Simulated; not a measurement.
Kinetic energies: the exact non-interacting value of the Kohn-Sham orbitals and orbital-free approximations, as 100 (|E| - |E exact|)/|E exact|, negative where the magnitude is too small. Species: Cm+ [Rn] 5f7 7s2; B2+ [He] 2s1; Mo [Kr] 4d5 5s1. Calculated with a radial shooting solver on a logarithmic mesh with Libxc functionals: non-relativistic Kohn-Sham, PBE, spin-polarised, spherical densities, point nucleus. Every spin shell is full or empty, so the densities are truly spherical. Functionals are evaluated on that one density, not self-consistently.

functional           Cm+      B2+       Mo
exact (hartree)  28391.5  23.3362  3975.27
Thomas-Fermi       -4.34    -9.97    -5.57
TF + vW           +28.96   +85.07   +38.47
TF + vW/9          -0.64    +0.59    -0.68
LC94               +0.04    +0.39    +0.08
Perdew 92          -0.63    +0.61    -0.67
Thakkar            -0.81    +0.62    -0.50
Pearson            -0.77    -3.94    -0.97
LKT               +14.87   +56.23   +20.54
PG1               +11.57   +48.86   +16.19
DePristo-Kress     -0.19    -0.12    -0.06
Ernzerhof          -0.45    +3.37    -0.37

Run times: 3 timed runs behind this took 0.09 to 0.36 s of wall time each, on one thread (processor not recorded).
